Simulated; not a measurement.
Cm, 96 electrons, occupied as [Rn] 5f7 6d1 7s2. All-electron calculation, scalar-relativistic Kohn-Sham, r2SCAN, spin-polarised, spherical densities, finite nucleus; open shells are filled with parallel spins first (spin-orbit coupling, left out, can overturn this in heavy ions); meta-GGA in the generalised Kohn-Sham scheme; Fermi nuclear charge, rms radius 5.8153 fm; hard spherical wall at 8 bohr. Program: a radial shooting solver on a logarithmic mesh with Libxc functionals.

Radial electron density D(r) = 4 pi r^2 rho(r):

```
   r/bohr * D(r) (the largest magnitude, 191, reaches the edge; | marks zero)
0.0008279 |     *
0.0009639 |       *
 0.001131 |        *
 0.001317 |          *
 0.001533 |            *
 0.001785 |               *
 0.002078 |                 *
 0.002419 |                    *
 0.002816 |                        *
 0.003278 |                           *
 0.003816 |                              *
 0.004478 |                                 *
 0.005213 |                                    *
 0.006069 |                                      *
 0.007065 |                                       *
 0.008225 |                                        *
 0.009575 |                                       *
  0.01115 |                                     *
  0.01298 |                                    *
  0.01511 |                                   *
  0.01773 |                                   *
  0.02064 |                                     *
  0.02403 |                                         *
  0.02797 |                                              *
  0.03256 |                                                   *
  0.03791 |                                                      *
  0.04413 |                                                     *
  0.05138 |                                                  *
  0.05981 |                                             *
  0.07019 |                                           *
  0.08171 |                                             *
  0.09513 |                                                  *
   0.1107 |                                                     *
   0.1289 |                                                  *
   0.1501 |                                          *
   0.1747 |                                  *
   0.2034 |                                 *
   0.2368 |                                    *
   0.2779 |                                      *
   0.3235 |                                  *
   0.3766 |                         *
   0.4384 |                 *
   0.5104 |             *
   0.5942 |            *
   0.6917 |           *
   0.8053 |         *
   0.9375 |       *
      1.1 |     *
    1.281 |   *
    1.491 |  *
    1.736 | *
    2.021 | *
    2.352 |*
    2.739 |*
    3.188 *
    3.712 *
    4.356 *
    5.071 *
    5.903 *
    6.872 *
```

D(r) has 4 maxima, at r = 0.00784, 0.0398, 0.112, 0.273 bohr, and minima at 0.0161, 0.0702, 0.195 bohr, inside which lie 1.82, 10.78, 30.13 electrons.

Time and hardware: the calculation behind this took 0.41 s on one thread (processor not recorded).
